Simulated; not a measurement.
Reactions of C2H4ClFOSi (`FC(Cl)[SiH]1CO1`).

Isolated molecules relaxed with PBE0-D4/def2-TZVP; ΔE leaves out vibrations. CBS: MP2 limit from def2 TZ/QZ plus the TZ coupled-cluster correction, frozen cores. This one scheme is used for every species, atoms too. Functionals use def2-TZVPP. Open shells (•) are unrestricted, without spin–orbit coupling. Spin–orbit coupling would lower the free atoms: a little for C, Cl, F, O, Si. def2 core potentials past Kr. For Br, I, Sn outer-core shells are correlated without core-valence functions, so the limit isn't a true one: a few kJ/mol of doubt a bond, and 10 to 20 or more in all where bonds break to atoms. Scalar relativity is left out up to krypton. One conformer a species, not always the lowest.

```
                                                                     reaction  CCSD(T)/CBS(def2) (eV)
                  `F[C@H](Cl)[Si@@H]1CO1` → 2 C• + Cl• + F• + 4 H• + O• + Si•                   37.68
                      `F[C@H](Cl)[Si@@H]1CO1` + `SS` → `SS[SiH]1CO1` + `FCCl`                       ?
                  `F[C@H](Cl)[Si@@H]1CO1` + `CBr` → `Br[SiH]1CO1` + `CC(F)Cl`                       ?
                        `F[C@H](Cl)[Si@@H]1CO1` + H₂S → `S[SiH]1CO1` + `FCCl`                   -0.94
                                 `F[C@H](Cl)[Si@@H]1CO1` → `FC1(CCl)O[SiH2]1`                   -0.24
                            `F[C@H](Cl)[Si@@H]1CO1` → `Cl[SiH]1CO1` + `[CH]F`                    2.23
`F[C@H](Cl)[Si@@H]1CO1` + `[SiH3][SnH3]` → `[SnH3][SiH]1CO1` + `FC([SiH3])Cl`                   -0.03
        `F[C@H](Cl)[Si@@H]1CO1` + `[SiH3]SS` → `SS[SiH]1CO1` + `FC([SiH3])Cl`                       ?
                       `F[C@H](Cl)[Si@@H]1CO1` + HBr → `Br[SiH]1CO1` + `FCCl`                   -1.30
                         `F[C@H](Cl)[Si@@H]1CO1` + HI → `I[SiH]1CO1` + `FCCl`                   -1.22
```

Q: Fill in the missing values. (Estimate.)

A: Computed: `F[C@H](Cl)[Si@@H]1CO1` + `SS` → `SS[SiH]1CO1` + `FCCl`: -0.98 eV; `F[C@H](Cl)[Si@@H]1CO1` + `CBr` → `Br[SiH]1CO1` + `CC(F)Cl`: -1.72 eV; `F[C@H](Cl)[Si@@H]1CO1` + `[SiH3]SS` → `SS[SiH]1CO1` + `FC([SiH3])Cl`: -0.17 eV.

Largest T1 diagnostic: 0.018, for `[CH]F`.

Wall times of runs on species here (2 to 10 atoms): PBE0-D4/def2-TZVPP single point (19 runs), 0.25 to 5 s each; PBE0-D4/def2-TZVP relaxation (18 runs), 0.6 to 54 s each; CCSD(T)/def2-TZVPP single point (19 runs), 0.3 s to 4.3 min each; PBE0-D4/def2-TZVP vibrational analysis (18 runs), 2.9 s to 4.3 min each. They ran on 2 to 4 threads of various AMD EPYC, Arm Neoverse and Intel Xeon processors (where recorded). Some hosts were shared, and the program was a development build.
